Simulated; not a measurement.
A set of 12 reactions (atomization), with CCSD(T)/CBS values in kJ/mol:

| reaction | ΔE |
| --- | --- |
| `[GeH3][CH]1[CH2][GaH]1` → 2 C• + Ga• + Ge• + 7 H• | 3454.8 |
| `B[CH2][SnH3]` → B• + C• + 7 H• + Sn• | 3103.4 |
| `N[CH]([SiH3])[GeH3]` → C• + Ge• + 9 H• + N• + Si• | 4065.3 |
| `CO[B]N`• → B• + C• + 5 H• + N• + O• | 3408.2 |
| `B1C[SiH2][SiH2]O1` → B• + C• + 7 H• + O• + 2 Si• | 4429.9 |
| `CCCCC(O)CC` → 7 C• + 16 H• + O• | 9564.0 |
| `C=[C](F)[InH2]` → 2 C• + F• + 4 H• + In• | 2643.2 |
| `[Cl][GeH2][Br]` → Br• + Cl• + Ge• + 2 H• | 1290.0 |
| `N[SiH2]C[SeH]` → C• + 7 H• + N• + Se• + Si• | 3624.3 |
| `B[SiH2]C=N` → B• + C• + 6 H• + N• + Si• | 3384.2 |
| `[BH2][SnH]([Cl])[O]C` → B• + C• + Cl• + 6 H• + O• + Sn• | 3568.5 |
| `F[CH]1[CH2][AlH]1` → Al• + 2 C• + F• + 4 H• | 2725.1 |

Isolated molecules relaxed with PBE0-D4/def2-TZVP; ΔE leaves out vibrations. CCSD(T)/CBS adds triple-zeta CCSD(T) − MP2 to the extrapolated MP2 energy (def2 sets, frozen cores). Small cases extrapolate CCSD(T) itself. Functionals use def2-TZVPP. B3LYP here is the variant with VWN-RPA as its local correlation; programs differ in this. No spin–orbit coupling; open shells (•) take unrestricted orbitals. Spin–orbit coupling would lower the free atoms: a little for Al, B, C, Cl, F, O, Si; clearly for Br, Ga, Ge, Se; strongly for In, Sn. def2 core potentials past Kr. For Br, Ga, Ge, In, Se, Sn outer-core shells are correlated without core-valence functions, so the limit isn't a true one: a few kJ/mol of doubt a bond, and 10 to 20 or more in all where bonds break to atoms. Scalar relativity is left out up to krypton. Each species was taken in one conformer, which may not be the lowest.

Q: Give the mean, mean absolute and largest difference (level minus CCSD(T)/CBS, kJ/mol) for: r2SCAN-D4, PBE0-D4, B3LYP-D4, ωB97M-V, B2PLYP, PBE, r2SCAN, PBE0, HF/def2-TZVPP, MP2/def2-TZVPP, CCSD/def2-TZVPP, MP2/def2-QZVPP, MP2/CBS(def2), CCSD/CBS(def2). (Best estimate.)

A: the program gave:
```
          level     mean  mean absolute  largest
      r2SCAN-D4      6.2           14.6     39.0
        PBE0-D4     -3.2           23.6     55.5
       B3LYP-D4     -5.7           17.5     37.4
        ωB97M-V      2.8           16.1    -30.3
         B2PLYP    -48.5           48.5    -99.5
            PBE     26.5           40.9    119.7
         r2SCAN      0.7           14.1     36.1
           PBE0    -22.0           29.6    -66.5
  HF/def2-TZVPP  -1008.8         1008.8  -2389.1
 MP2/def2-TZVPP    -61.0           61.0   -114.4
CCSD/def2-TZVPP   -143.7          143.7   -316.0
 MP2/def2-QZVPP     -6.6           22.7    -56.1
  MP2/CBS(def2)     31.1           37.4     97.3
 CCSD/CBS(def2)    -52.3           52.3   -113.9
```

The largest T1 diagnostic in the set is 0.018, for Al• (customary mark 0.045).

CCSD(T)/CBS is a level of theory with its own doubt, and the functionals carry their triple-zeta basis error, so these figures describe this set and don't rank the functionals.

Wall times of runs on species here (5 to 24 atoms): PBE0-D4/def2-TZVPP single point (12 runs), 2.6 to 7 s each on 2 to 4 threads, plus one NVIDIA H100 GPU for one of the runs; r2SCAN-D4/def2-TZVPP single point (12 runs), 3.5 to 10 s each on 2 to 4 threads, plus one NVIDIA H100 GPU for one of the runs; wB97M-V/def2-TZVPP single point (12 runs), 8.5 to 27 s each on 2 to 4 threads, plus one NVIDIA H100 GPU for one of the runs; MP2/def2-QZVPP single point (11 runs), 9 to 45 s each on 2 to 4 threads, plus one NVIDIA H100 GPU for one of the runs; CCSD(T)/def2-TZVPP single point (12 runs), 21 s to 11 min each on 2 to 4 threads, plus one NVIDIA H100 GPU for 2 of the runs; PBE0-D4/def2-TZVP vibrational analysis (7 runs), 70 s to 4.1 min each on 2 to 4 threads. They ran on various AMD EPYC, Arm Neoverse and Intel Xeon processors (where recorded). Some hosts and some GPUs were shared, and the program was a development build.
